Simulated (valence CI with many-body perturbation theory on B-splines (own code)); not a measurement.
# Questions on Fl101+

Method: configuration interaction combined with many-body perturbation theory (CI+MBPT): three valence electrons over a frozen Dirac-Fock core [Ne], a basis of 9 s, 9 p, 8 d, 6 f, 3 g, 1 h functions for each j, with the one-electron correlation potential Σ1, the two-electron term Σ2, the three-electron term Σ3, Breit, model QED; selected CI, second order for the rest, scaled by the run's own slope (own B-spline code, finite nucleus).

The last digits are not significant, and no measured levels were compared; by estimate large intervals hold to a few tenths of a per cent, small ones and those within an open d or f shell to about a per cent. The start configuration was taken from a lighter ion of the sequence.

Levels are named by their leading jj configuration (3d3/2^4 stands for four electrons in 3d with j = 3/2), which in mixed levels can hold well under half, so a name can repeat and another be missing.

Rates and lifetimes use the calculated energies. Strong lines usually hold to 10 to 20 %, long lifetimes can be off by a factor of two.

Problem. What is the ground level?

Solution. (3s^2 3p1/2) J=1/2, composition 100 % 3s2.3p 2P°, g = 0.610.

Problem. What is the ionisation energy?

Solution. 20617 eV.

Problem. What are the static dipole polarisabilities of the lowest levels?

Solution. (3s^2 3p1/2) J=1/2 0.000243 bohr³, of which the core gives 5.73e-06.

Problem. How well does LS coupling describe the low levels?

Solution. Among the lowest 20 levels the leading LS term, summed over configurations, holds 60 % on average. For single configurations the figures are 56 % in LS and 93 % in jj coupling. Terms mix most in the J = 5/2 level at 5011.1 eV, where the leading one holds 38 %.

Problem. Among levels below 7751.4 eV, which E1 lines absorb most strongly from the ground level?

Solution. to (3s^2 3d3/2) J=3/2 at 0.3284 nm, f = 1.14; to (3s 3p1/2 3p3/2) J=1/2 at 0.3340 nm, f = 0.413; to (3s 3p1/2 3p3/2) J=3/2 at 0.3364 nm, f = 0.126.

Problem. Where does the other parity begin?

Solution. At (3s 3p1/2^2) J=1/2, 329.8 eV.

The calculation behind this took 17 s on one thread of Arm Neoverse V1. The host was shared, so the time is rough.
